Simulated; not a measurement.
The numbers below are computed, except where a source is named.
Cs XXXII, configuration [Ar] 3d6 (the NIST ground configuration).

Code: a radial shooting solver on a logarithmic mesh with Libxc functionals. Model: scalar-relativistic Kohn-Sham, BLYP, spin-polarised, spherical densities, finite nucleus; open shells are filled with parallel spins first (spin-orbit coupling, left out, can overturn this in heavy ions); Fermi nuclear charge, rms radius 4.8041 fm.

Energy parts (hartree):
| part | energy |
|---|---|
| total | -7170.6887 |
| kinetic | 7584.3704 |
| electron-nucleus | -16114.6540 |
| Hartree | 1507.1778 |
| exchange-correlation | -147.5829 |

Orbitals (lengths in bohr, moments of r in powers of bohr; <r^-3> diverges for s and p1/2; r(90%) holds 90 % of the orbital's charge):
| orbital | occ. | eigenvalue (hartree) | <r^-3> | <r> | r(90%) |
|---|---|---|---|---|---|
| 1s up | 1 | -1365.179 | - | 0.02611 | 0.0470 |
| 1s down | 1 | -1365.174 | - | 0.02611 | 0.0470 |
| 2s up | 1 | -254.9097 | - | 0.1117 | 0.172 |
| 2s down | 1 | -254.4436 | - | 0.1116 | 0.172 |
| 2p up | 3 | -233.9061 | 6637 | 0.09774 | 0.159 |
| 2p down | 3 | -233.5503 | 6655 | 0.09760 | 0.159 |
| 3s up | 1 | -85.94707 | - | 0.2855 | 0.416 |
| 3s down | 1 | -85.42012 | - | 0.2862 | 0.417 |
| 3p up | 3 | -79.23341 | 1464 | 0.2803 | 0.417 |
| 3p down | 3 | -78.69174 | 1450 | 0.2811 | 0.418 |
| 3d up | 5 | -70.17221 | 207.9 | 0.2520 | 0.389 |
| 3d down | 1 | -69.51202 | 206.7 | 0.2530 | 0.391 |
| 4s up | 0 | -42.07951 | - | 0.5711 | 0.807 |
| 4s down | 0 | -41.89833 | - | 0.5734 | 0.810 |
| 4p up | 0 | -39.48719 | 478.4 | 0.5792 | 0.825 |
| 4p down | 0 | -39.30893 | 472.6 | 0.5818 | 0.829 |
| 4d up | 0 | -35.97934 | 66.96 | 0.5720 | 0.831 |
| 4d down | 0 | -35.78698 | 66.42 | 0.5753 | 0.836 |
| 4f up | 0 | -32.62783 | 16.49 | 0.5279 | 0.778 |
| 4f down | 0 | -32.40729 | 16.06 | 0.5327 | 0.785 |

The highest occupied level is 3d down at -1891.5 eV. For comparison, the ionisation energy in NIST's Atomic Spectra Database is 1936 eV (theoretical). In exact Kohn-Sham theory the highest level is minus the ionisation energy, but local and semilocal functionals leave it too shallow, through self-interaction and a potential that decays too fast; potentials with the right tail come closer. The density falls to 0.001 e/bohr^3 at r = 0.88 bohr. The spin density at the nucleus is -15.93 e/bohr^3 (1s -2.25, 2s -43.71, 3s 30.04). Summed over all electrons, <r^2> = 1.277 bohr^2, which gives a Langevin (diamagnetic) susceptibility term of -1.01 x 10^-6 cm^3/mol.

Cost: the calculation behind this took 0.2 s on one thread of Arm Neoverse N1. The host was shared with other jobs, which can slow a run.
